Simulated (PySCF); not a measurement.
**Excitation energy of Rn by level of theory**

Rn [Rn] (1S) → Rn [Xe] 4f14 5d10 6s2 6p5 7s1 (3P), as a difference of total energies. Computed with PySCF 2.14 in aug-cc-pVTZ-PP with one added diffuse shell each of d, f type with ECP60MDF (6s5p5d3f, 67 functions), with a scalar-relativistic core potential. Correlated levels: valence: 5s2 5p6 5d10 frozen. The calculations carry no spin-orbit coupling.

| method | excitation energy (cm⁻¹) |
| --- | --- |
| UHF | 60245 |
| LDA | 63181 |
| PBE | 61960 |
| PBE0 | 63190 |
| r2SCAN | 64125 |
| MN15 | 61373 |
| M06-L | 64722 |
| CAM-B3LYP | 63811 |
| wB97X-V | 65193 |
| MP2 (valence) | 62976 |
| SCS-MP2 (valence) | 63387 |

The promoted electron is Rydberg-like, and one or two diffuse shells describe it only roughly, which tends to raise the upper state.
